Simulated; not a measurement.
Cost and result for the atomization energy of `FC1C(F)(F)C1(F)F` (9 atoms, 9 bonds).

```tsv
atom	x (Å)	y (Å)	z (Å)
F1	1.126	-0.453	1.559
C2	0.706	-0.467	0.285
C3	-0.776	-0.371	-0.011
F4	-1.274	-1.112	-0.997
F5	-1.623	-0.261	1.002
C6	0.116	0.791	-0.317
F7	0.016	1.875	0.440
F8	0.417	1.092	-1.578
H9	1.292	-1.093	-0.384
```

The species carries charge 0 and has multiplicity 1. All single points use the PBE0-D4/def2-TZVP geometry. Program: an electronic-structure code. All runs use 4 threads of an Arm Neoverse V1 on a shared host. Times are those of one run each, without the atoms' runs, and a repeat can differ threefold. Electronic energies, without spin–orbit coupling; frozen cores. CCSD(T)/CBS adds CCSD(T) − MP2 in def2-TZVPP to the MP2 limit, and its time is that of the two runs behind it. T1 = 0.012.

CCSD(T)/CBS is a level of theory with its own doubt, some kJ/mol a heavy atom from the limit and from the frozen cores, so smaller differences don't rank the functionals.

```csv
level,functions,wall time,atomization (kcal/mol),difference from CCSD(T)/CBS,per bond
LDA (SPW92)/def2-TZVPP,262,1.3 s,1098.3,219.5,24.4
PBE0-D4/def2-TZVPP,262,3.4 s,895.9,17.1,1.9
BHLYP-D4/def2-TZVPP,262,3.7 s,821.3,-57.5,-6.4
CAM-B3LYP-D4/def2-TZVPP,262,3.9 s,889.6,10.8,1.2
r2SCAN-D4/def2-TZVPP (with forces),262,5.5 s,892.4,13.6,1.5
r2SCANh-D4/def2-TZVPP,262,5.5 s,878.8,0.0,0.0
B2PLYP/def2-TZVPP,262,7 s,869.9,-8.9,-1.0
ωB97X-V/def2-TZVPP,262,8.5 s,889.0,10.2,1.1
ωB97M-V/def2-TZVPP (with forces),262,13 s,888.1,9.3,1.0
CCSD(T)/def2-SVP,117,18 s,838.0,-40.8,-4.5
MP2/def2-QZVPP,486,28 s,914.3,35.5,4.0
CCSD(T)/def2-TZVPP,262,8.6 min,852.2,-26.6,-3.0
CCSD(T)/CBS(def2),–,9.1 min,878.8,0.0,0.0
```

Leaving LDA and LC-ωPBE aside and taking each functional with its dispersion term where it has one, the values, not all of them listed here, spread over 116.5 kcal/mol, from BHLYP-D4 to PBE-D4. LDA lies +164.6 kcal/mol from PBE without D4, its usual overbinding. In def2-TZVPP, CCSD(T) changes the Hartree–Fock value by +273.8 kcal/mol (the triples alone add +22.1 kcal/mol) and MP2 changes it by +320.2 kcal/mol; breaking electron pairs costs correlation energy, which Hartree–Fock lacks. At CCSD(T), def2-SVP lies −40.8 kcal/mol from the extrapolated value and def2-TZVPP −26.6 kcal/mol: correlation converges slowly with the basis, and small sets miss more of it in the bonded molecule than in its fragments.
